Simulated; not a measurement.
A set of 12 reactions (ligand exchange), with CCSD(T)/CBS values in kJ/mol:

```json
{"reaction": "`BN[SiH](C)Cl` + HBr → `C[SiH](Cl)Br` + `BN`", "ΔE": "-46.0"}
{"reaction": "`CNB(C)N` + HBr → `CB(N)Br` + CH₃NH₂", "ΔE": "1.4"}
{"reaction": "`C=C=[N][SbH2]` + `N[SiH3]` → `[SiH3][NH][SbH2]` + `C=C=N`", "ΔE": "14.5"}
{"reaction": "`COB(O)Br` + H–F → `COB(O)F` + HBr", "ΔE": "-57.8"}
{"reaction": "`[F][Zn][CH2][SiH3]` + `[OH][Al]([OH])[O][SiH3]` → `[OH][Al]([O][SiH3])[O][SiH3]` + `[CH3][Zn][F]`", "ΔE": "-101.7"}
{"reaction": "`P[NH][ZnH]` + `OB(F)F` → `FB(F)OP` + `[NH2][ZnH]`", "ΔE": "15.0"}
{"reaction": "`OCS[SiH3]` + `[OH][AlH][SiH3]` → `[SiH3][O][AlH][SiH3]` + `OCS`", "ΔE": "-46.0"}
{"reaction": "`F[SiH](Cl)[O][GeH3]` + HCl → `Cl[SiH](Cl)[O][GeH3]` + H–F", "ΔE": "47.3"}
{"reaction": "`[NH2][SnH3]` + `N[SiH](O)F` → `N[SiH](F)[O][SnH3]` + NH₃", "ΔE": "-53.2"}
{"reaction": "`CC(=S)O[SiH2]O` + `F[Si](S)(Cl)Cl` → `O[SiH2]S[Si](F)(Cl)Cl` + `CC(O)=S`", "ΔE": "-2.1"}
{"reaction": "`C=C(N)[O][GeH3]` + `CO[SiH2]S` → `CO[SiH2][S][GeH3]` + `C=C(N)O`", "ΔE": "-31.5"}
{"reaction": "`[SiH3][SiH2][InH2]` + `N=C=O` → `O=C=[N][InH2]` + `[SiH3][SiH3]`", "ΔE": "-46.3"}
```

Isolated molecules relaxed with PBE0-D4/def2-TZVP; ΔE leaves out vibrations. CCSD(T)/CBS is the MP2 limit (def2-TZVPP, def2-QZVPP) plus CCSD(T) − MP2 in def2-TZVPP, frozen cores. This one scheme is used for every species. DFT in def2-TZVPP. B3LYP here is the variant with VWN-RPA as its local correlation; programs differ in this. def2 core potentials past Kr. For Br, Ge, In, Sb, Sn outer-core shells are correlated without core-valence functions, which leaves a few kJ/mol of doubt a bond. Scalar relativity is left out up to krypton. Each species was taken in one conformer, which may not be the lowest.

Problem. Give the mean, mean absolute and largest difference (level minus CCSD(T)/CBS, kJ/mol) for: PBE-D4, PBE0-D4, B3LYP-D4, ωB97M-V, B2PLYP, PBE, r2SCAN, PBE0, HF/def2-TZVPP, MP2/def2-TZVPP, CCSD(T)/def2-TZVPP, MP2/def2-QZVPP, SCS-MP2/def2-QZVPP, MP2/CBS(def2). (Estimate.)

Solution. The calculation gave: 
```tsv
level	mean	mean absolute	largest
PBE-D4	2.4	8.4	21.5
PBE0-D4	1.0	6.9	16.8
B3LYP-D4	-0.1	3.5	-10.5
ωB97M-V	-0.3	2.5	-8.4
B2PLYP	-0.1	4.7	-11.9
PBE	2.4	8.2	19.7
r2SCAN	0.2	4.4	-8.7
PBE0	1.1	6.8	15.0
HF/def2-TZVPP	-5.1	13.3	-31.3
MP2/def2-TZVPP	0.7	2.3	5.9
CCSD(T)/def2-TZVPP	1.2	3.0	-6.2
MP2/def2-QZVPP	-0.1	2.9	6.9
SCS-MP2/def2-QZVPP	-0.9	3.5	-9.3
MP2/CBS(def2)	-0.5	4.0	9.8
```

The largest T1 diagnostic in the set is 0.018, for `N=C=O` (customary mark 0.02).

CCSD(T)/CBS is a level of theory with its own doubt, and the functionals carry their triple-zeta basis error, so these figures describe this set and don't rank the functionals.

Wall times of runs on species here (2 to 14 atoms): PBE-D4/def2-TZVPP single point (45 runs), 0.2 to 18 s each on 2 to 8 threads, plus one NVIDIA H100 GPU for 3 of the runs; B97M-V/def2-TZVPP single point (35 runs), 0.45 to 25 s each on 2 to 8 threads; CCSD(T)/def2-QZVPP single point (13 runs), 0.75 to 68 s each on 2 to 4 threads, plus one NVIDIA H100 GPU for 4 of the runs; PBE0-D4/def2-TZVP vibrational analysis (34 runs), 1.2 s to 3 min each on 2 to 8 threads, plus one NVIDIA H100 GPU for one of the runs. They ran on various AMD EPYC, Arm Neoverse and Intel Xeon processors (where recorded). Some hosts and some GPUs were shared with other jobs. The program was a development build.
